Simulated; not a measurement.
Ra III, 86 electrons, occupied as [Rn]. All-electron calculation, scalar-relativistic Kohn-Sham, PBEsol, spin-polarised, spherical densities, point nucleus; hard spherical wall at 20 bohr. Program: a radial shooting solver on a logarithmic mesh with Libxc functionals.

Radial electron density D(r) = 4 pi r^2 rho(r):

```
   r/bohr * D(r) (the largest magnitude, 170, reaches the edge; | marks zero)
 0.001074 |     *
 0.001479 |         *
 0.002021 |             *
 0.002783 |                   *
 0.003832 |                          *
 0.005236 |                                 *
  0.00721 |                                      *
  0.00985 |                                        *
  0.01356 |                                     *
  0.01853 |                                   *
  0.02552 |                                       *
  0.03515 |                                                  *
  0.04801 |                                                      *
  0.06612 |                                              *
  0.09033 |                                            *
   0.1244 |                                                    *
   0.1713 |                                        *
    0.234 |                              *
   0.3223 |                                    *
   0.4403 |                       *
   0.6064 |           *
    0.835 |         *
    1.141 |    *
    1.571 |  *
    2.146 |*
    2.956 *
    4.038 *
    5.561 *
```

D(r) has 4 maxima, at r = 0.00931, 0.0450, 0.125, 0.315 bohr, and minima at 0.0185, 0.0795, 0.223 bohr, inside which lie 1.85, 10.86, 30.01 electrons.

The calculation behind this took 0.48 s of wall time on one thread (processor not recorded).
